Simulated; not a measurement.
Computed with an electronic-structure code on PBE0-D4/def2-TZVP structures; ΔE is electronic, products minus reactants. CCSD(T)/CBS is the MP2 limit (def2-TZVPP, def2-QZVPP) plus CCSD(T) − MP2 in def2-TZVPP, frozen cores. DFT in def2-TZVPP. B3LYP here is the variant with VWN-RPA as its local correlation; programs differ in this. For Ge outer-core shells are correlated without core-valence functions, which leaves a few kJ/mol of doubt a bond. Scalar relativity is left out up to krypton. One conformer a species, not always the lowest.

`CN([SiH2]O)[SiH2]F` + `[NH2][GeH2][OH]` → `O[SiH2][NH][GeH2][OH]` + `CN[SiH2]F`  (ligand exchange at the Si–N bond)

Problem. Is it downhill or uphill in electronic energy at CCSD(T)/CBS, and by how much? (Estimate.)

Solution. Computed: Downhill: ΔE = -15.1 kJ/mol.

Problem. What do these levels give: B3LYP-D4, PBE0, CCSD/def2-TZVPP, MP2/def2-QZVPP, SCS-MP2/def2-QZVPP, CCSD/CBS(def2)? (An estimate is asked.)

Solution. The program gave: B3LYP-D4 -17.3, PBE0 -16.9, CCSD/def2-TZVPP -15.8, MP2/def2-QZVPP -14.3, SCS-MP2/def2-QZVPP -14.3, CCSD/CBS(def2) -15.6 kJ/mol.

Largest T1 diagnostic among the species: 0.012.

Wall times of runs on species here: PBE0-D4/def2-TZVP vibrational analysis (3 runs), 89 s to 3.2 min each. They ran on 2 threads of AMD EPYC 7R13 or Arm Neoverse V1 (where recorded), plus one NVIDIA H100 GPU for one of the runs. Some shared hosts and GPUs; development build.
